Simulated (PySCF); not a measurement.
Inner-shell spinors of the heavy atoms in cis-Ru(CN)2(CO)4, C6N2O4Ru

Cartesian coordinates in Å; atom numbers follow the order of the lines, from 1:
```xyz
13

Ru   -0.1078   -0.0030   -0.1111
C    -0.1078   -0.0208    1.9299
N    -0.1495   -0.0315    3.0906
C     0.0209    0.0148   -2.0678
O     0.1239    0.0265   -3.1952
C     1.9328   -0.0004   -0.0630
N     3.0941   -0.0005   -0.0744
C    -2.0670   -0.0074   -0.0260
O    -3.1964   -0.0107    0.0533
C     0.0472    1.9434    0.0648
O     0.1868    3.0526    0.2158
C     0.0541   -1.9524    0.0346
O     0.1993   -3.0627    0.1705
```

Method: core levels at PBE0/pcSseg-1 (x2c-TZVPall-2c with s functions decontracted on Ru), gas phase, Gaussian nuclear model, PBE0-D3(BJ)/def2-SVP geometry; PySCF integrals, density fitting.

Spinor energies are not binding energies: they lack relaxation and carry the functional's self-interaction error, while the splittings of deep shells compare well with spectra.

Problem. List the spinor energies −ε of Ru1 between 25 eV and 9 keV with their spin–orbit splittings (2c X2C, spin–orbit coupling included (SNSO)).

Solution. 
```
shell  −ε (eV)  splitting (eV)
   2s   3185.5                
2p1/2   2941.2          130.68
2p3/2   2810.5                
   3s    573.1                
3p1/2    478.1           22.47
3p3/2    455.6                
3d3/2   287.62            4.29
3d5/2   283.33                
   4s    84.72                
4p1/2    55.79            3.47
4p3/2    52.32
```

The PySCF run behind this (13 atoms in its input) needed 13 min of wall time on one thread of Arm Neoverse V2, with a peak memory of 2.2 GiB. The host was shared, so the time is rough.
